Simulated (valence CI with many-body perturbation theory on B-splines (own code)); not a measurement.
Ac57+ in brief

Method: valence CI with perturbative core correlation (CI+MBPT): four valence electrons over a frozen Dirac-Fock core [Ar] 3d10, a basis of 9 s, 9 p, 8 d, 6 f, 3 g, 1 h functions for each j, with the one-electron correlation potential Σ1 (screened to all orders), the two-electron term Σ2, the three-electron term Σ3, Breit, model QED; selected single and double excitations, second order for the rest, scaled by the run's own slope (own B-spline code, finite nucleus).

No measured spectrum was set against this ion. As an estimate, large intervals hold to a few tenths of a per cent, small ones and those within an open d or f shell to about a per cent.

Levels are named by their leading jj configuration (3d3/2^4 stands for four electrons in 3d with j = 3/2), which in mixed levels can hold well under half, so a name can repeat and another be missing.

Rates and lifetimes use the calculated energies. Strong lines usually hold to 10 to 20 %, long lifetimes can be off by a factor of two.

Q: What is the ground level?

A: (4s^2 4p1/2^2) J=0, composition 68 % 4s²4p² ³P + 31 % 4s²4p² ¹S.

Q: Where does the other parity begin?

A: At (4s 4p1/2^2 4p3/2) J=2, 28.801 Ry.

Q: What is the ionisation energy?

A: 3813.2 eV; NIST lists 3811 ± 6 eV (theoretical).

Q: How well does LS coupling describe the low levels?

A: Among the lowest 20 levels the leading LS term, summed over configurations, holds 59 % on average. For single configurations the figures are 58 % in LS and 97 % in jj coupling. Terms mix most in the J = 2 level at 44.501 Ry, where the leading one holds 30 %.

Q: What are the static dipole polarisabilities of the lowest levels?

A: (4s^2 4p1/2^2) J=0 0.00976 bohr³, of which the core gives 0.000823.

Run time: the calculation behind this took 51 s of wall time on one thread of Arm Neoverse V1. The host was shared, so the time is rough.
